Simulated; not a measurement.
Program: an electronic-structure code.

The input (input.yaml):

```yaml
crystal:
  lattice:
    - [7.398, 0.0, 0.0]
    - [-3.699, 6.406856, 0.0]
    - [0.0, 0.0, 11.0]
  atoms:
    - { symbol: C, position: [0.0, 0.0, 0.0909091] }
    - { symbol: C, position: [0.2222222, 0.1111111, 0.0909091] }
    - { symbol: C, position: [0.0, 0.3333333, 0.0909091] }
    - { symbol: C, position: [0.2222222, 0.4444444, 0.0909091] }
    - { symbol: C, position: [0.0, 0.6666667, 0.0909091] }
    - { symbol: C, position: [0.2222222, 0.7777778, 0.0909091] }
    - { symbol: C, position: [0.3333333, 0.0, 0.0909091] }
    - { symbol: C, position: [0.5555556, 0.1111111, 0.0909091] }
    - { symbol: C, position: [0.3333333, 0.3333333, 0.0909091] }
    - { symbol: C, position: [0.5555556, 0.4444444, 0.0909091] }
    - { symbol: C, position: [0.3333333, 0.6666667, 0.0909091] }
    - { symbol: C, position: [0.5555556, 0.7777778, 0.0909091] }
    - { symbol: C, position: [0.6666667, 0.0, 0.0909091] }
    - { symbol: C, position: [0.8888889, 0.1111111, 0.0909091] }
    - { symbol: C, position: [0.6666667, 0.3333333, 0.0909091] }
    - { symbol: C, position: [0.8888889, 0.4444444, 0.0909091] }
    - { symbol: C, position: [0.6666667, 0.6666667, 0.0909091] }
    - { symbol: C, position: [0.8888889, 0.7777778, 0.0909091] }
    - { symbol: H, position: [0.1127868, 0.3785684, 0.1663636] }
magnetization:
  spin_polarized: true
basis:
  ecutwfc: 420.0
kpoints:
  mp_grid: { grid: [2, 2, 1] }
hamiltonian:
  xc: pbesol
scf:
  occupations: { method: gaussian, width: 0.02 }
  lower_state_search: "off"
  max_iter: 92
neb:
  images: 3
  f_tol: 0.05
  max_iterations: 8
  order_check: false
  final_atoms:
    - { symbol: H, position: [0.1127867737, 0.7119016768, 0.1663636364] }
    - { symbol: C, position: [0.8888888851, 0.7777777702, 0.0909090909] }
    - { symbol: C, position: [0.6666666634, 0.6666666601, 0.0909090909] }
    - { symbol: C, position: [0.8888888867, 0.4444444401, 0.0909090909] }
    - { symbol: C, position: [0.666666665, 0.3333333301, 0.0909090909] }
    - { symbol: C, position: [0.8888888883, 0.11111111, 0.0909090909] }
    - { symbol: C, position: [0.6666666667, 0.0, 0.0909090909] }
    - { symbol: C, position: [0.5555555517, 0.7777777702, 0.0909090909] }
    - { symbol: C, position: [0.3333333301, 0.6666666601, 0.0909090909] }
    - { symbol: C, position: [0.5555555534, 0.4444444401, 0.0909090909] }
    - { symbol: C, position: [0.3333333317, 0.3333333301, 0.0909090909] }
    - { symbol: C, position: [0.555555555, 0.11111111, 0.0909090909] }
    - { symbol: C, position: [0.3333333333, 0.0, 0.0909090909] }
    - { symbol: C, position: [0.2222222184, 0.7777777702, 0.0909090909] }
    - { symbol: C, position: [-3.3e-09, 0.6666666601, 0.0909090909] }
    - { symbol: C, position: [0.22222222, 0.4444444401, 0.0909090909] }
    - { symbol: C, position: [-1.6e-09, 0.3333333301, 0.0909090909] }
    - { symbol: C, position: [0.2222222217, 0.11111111, 0.0909090909] }
    - { symbol: C, position: [0.0, 0.0, 0.0909090909] }
```

Launched with:

```bash
$ dft run input.yaml --threads 2 --pin off --max-ram 5120MiB --backend cpu --events-out ev --progress --plain --runs-dir out
```

Question: What happens when this is run?

Answer: The program refused the input.

```
Error: 2 input errors — fix all and re-run
  1. invalid value for `neb.final_atoms`: atom 0 is H but atom 0 of crystal.atoms is C — the final endpoint must list the same atoms in the same order
  2. invalid value for `neb.final_atoms`: atom 18 is C but atom 18 of crystal.atoms is H — the final endpoint must list the same atoms in the same order
```

Cost: the PBEsol path search behind this (19 atoms in its input) lasted 0.03 s of wall time on 2 threads of Arm Neoverse V1. The host was shared with other jobs. The program was a development build.
